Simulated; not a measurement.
Reactions of C$_{2}$H$_{6}$OSi$_{2}$ (`O=C=C([SiH3])[SiH3]`).

Calculated with an electronic-structure code (gas phase, PBE0-D4/def2-TZVP geometries, no zero-point term in ΔE). CCSD(T)/CBS adds triple-zeta CCSD(T) − MP2 to the extrapolated MP2 energy (def2 sets, frozen cores). def2 core potentials past Kr. For Ge, Sn outer-core shells are correlated without core-valence functions, which leaves a few kJ/mol of doubt a bond. Scalar relativity is left out up to krypton. Each species was taken in one conformer, which may not be the lowest.

Task: Order these by ΔE at CCSD(T)/CBS, lowest first. (Best estimate.)
A. `O=C=C([SiH3])[SiH3]` + `BC(F)[SiH3]` → `BC(F)([SiH3])[SiH3]` + `O=C=C[SiH3]`
B. `O=C=C([SiH3])[SiH3]` + `[OH][Ge][F]` → `[F][Ge][O][SiH3]` + `O=C=C[SiH3]`
C. `O=C=C([SiH3])[SiH3]` + `[NH2][Zn][OH]` → `[NH2][Zn][O][SiH3]` + `O=C=C[SiH3]`
D. `O=C=C([SiH3])[SiH3]` + `[F][GeH]([F])[Cl]` → `[F][Ge]([F])([SiH3])[Cl]` + `O=C=C[SiH3]`
E. `O=C=C([SiH3])[SiH3]` + `[NH2][SnH3]` → `[SiH3][NH][SnH3]` + `O=C=C[SiH3]`

Result: C (-70.8 kJ/mol), B (-58.3 kJ/mol), E (-21.0 kJ/mol), D (+12.0 kJ/mol), A (+29.7 kJ/mol).

Largest T1 diagnostic: 0.017, for `[NH2][Zn][OH]`.

Wall-clock times of runs on species here (4 to 13 atoms): PBE0-D4/def2-TZVP relaxation (12 runs), 7 s to 2.1 min each; PBE0-D4/def2-TZVP vibrational analysis (10 runs), 16 s to 3.2 min each. They ran on 2 to 4 threads of Arm Neoverse V1 or Arm Neoverse V2 (where recorded). Some hosts were shared, and the program was a development build.
